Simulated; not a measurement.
Values are calculated unless marked as measured or tabulated.
Task: Neutral uranium: order these configurations by energy. Code: a radial shooting solver on a logarithmic mesh with Libxc functionals. Model: scalar-relativistic Kohn-Sham, PBEsol, spin-polarised, spherical densities, finite nucleus; Fermi nuclear charge, rms radius of each element as measured or else 0.836 A^(1/3) + 0.57 fm. Open shells are filled with parallel spins first. [Rn] 5f3 6d1 7s1 7p1; [Rn] 5f3 6d1 7s2; [Rn] 5f3 6d2 7s1; [Rn] 5f3 7s2 7p1; [Rn] 5f4 6d1 7s1; [Rn] 5f4 7s1 7p1; [Rn] 5f4 7s2.

Result: From the lowest, in eV above it: [Rn] 5f4 7s2 0.000; [Rn] 5f3 6d1 7s2 0.435; [Rn] 5f3 6d2 7s1 1.158; [Rn] 5f4 6d1 7s1 1.271; [Rn] 5f4 7s1 7p1 2.127; [Rn] 5f3 7s2 7p1 2.224; [Rn] 5f3 6d1 7s1 7p1 2.654.

Cost: 7 timed runs behind this took 0.35 to 3.9 s of wall time each (median 0.37 s), on one thread (processor not recorded).
